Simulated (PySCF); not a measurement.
Ligand series Pt(CO)3L. All species are isolated molecules in the gas phase. One relaxed conformer stands for each flexible species; it need not be the lowest. Multiplicities are imposed; where one is given, others were not computed. Strings in code marks are SMILES.

The charge on the central atom (Mulliken) from two functionals at the same geometries (TPSS-D3(BJ)/def2-SVP), both in PySCF: PBE-D3(BJ)/def2-TZVP and TPSSh-D3(BJ)/def2-TZVP. 

| species | PBE-D3(BJ)/def2-TZVP (e) | TPSSh-D3(BJ)/def2-TZVP (e) |
|---|---|---|
| L = CO ([Pt(CO)4]) | 0.60 | 0.62 |
| L = H2O | 0.23 | 0.28 |
| L = CNH ([Pt(CO)3(CNH)]) | 0.57 | 0.60 |
| L = CS ([Pt(CO)3(CS)]) | 0.62 | 0.66 |
| L = C2H4 | 0.43 | 0.45 |
| L = H2S ([Pt(CO)3(H2S)]) | 0.26 | 0.31 |
| L = S(CH3)2 ([Pt(CO)3(S(CH3)2)]) | 0.35 | 0.39 |
| ligand removed ([Pt(CO)3]) | 0.28 | 0.31 |

Over these rows, drawn at random from the members with no instability flagged (it was tested for open shells, ions and some series alone), PBE minus TPSSh-D3(BJ): mean -0.04 e, from -0.05 e to -0.02 e.
